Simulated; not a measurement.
Reactions of BH5O2SiTe (`OB(O)[Te][SiH3]`).

Calculated with an electronic-structure code (gas phase, PBE0-D4/def2-TZVP geometries, no zero-point term in ΔE). CCSD(T)/CBS adds triple-zeta CCSD(T) − MP2 to the extrapolated MP2 energy (def2 sets, frozen cores). DFT in def2-TZVPP. Elements past krypton have def2 core potentials. For Br, In, Sn, Te outer-core shells are correlated without core-valence functions, which leaves a few kJ/mol of doubt a bond. Scalar relativity is left out up to krypton. One conformer a species, not always the lowest.

```csv
reaction,CCSD(T)/CBS(def2) (kcal/mol)
`OB(O)[Te][SiH3]` + `[OH][In]([SH])[Br]` → `[SiH3][O][In]([SH])[Br]` + `OB(O)[TeH]`,?
`OB(O)[Te][SiH3]` + `O=Cc1ccc[nH]1` → `OB(O)c1ccc[nH]1` + `O=C[Te][SiH3]`,7.9
`OB(O)[Te][SiH3]` + `[OH][SnH3]` → `[SiH3][O][SnH3]` + `OB(O)[TeH]`,-9.1
`OB(O)[Te][SiH3]` + `CSS` → `CSSB(O)O` + `[SiH3][TeH]`,?
`OB(O)[Te][SiH3]` + `CCO` → `CCOB(O)O` + `[SiH3][TeH]`,-20.3
`OB(O)[Te][SiH3]` + H₂Te → `OB(O)[TeH]` + `[SiH3][TeH]`,1.9
`OB(O)[Te][SiH3]` + `CC#CCC` → `CC[Te]B(O)O` + `CC#C[SiH3]`,7.3
`OB(O)[Te][SiH3]` + `CC[Si]O` → `CC[Si]O[SiH3]` + `OB(O)[TeH]`,-6.1
```

Q: Fill in the missing values. (Estimate.)

A: the program gave: `OB(O)[Te][SiH3]` + `[OH][In]([SH])[Br]` → `[SiH3][O][In]([SH])[Br]` + `OB(O)[TeH]`: -8.2 kcal/mol; `OB(O)[Te][SiH3]` + `CSS` → `CSSB(O)O` + `[SiH3][TeH]`: -6.3 kcal/mol.

Largest T1 diagnostic: 0.016, for `O=C[Te][SiH3]`.

Wall-clock times of runs on species here: PBE0-D4/def2-TZVP vibrational analysis (14 runs), 1.5 s to 4 min each. They ran on 2 to 4 threads of various AMD EPYC, Arm Neoverse and Intel Xeon processors (where recorded), plus one NVIDIA H100 GPU for one of the runs. Some shared hosts and GPUs; development build.
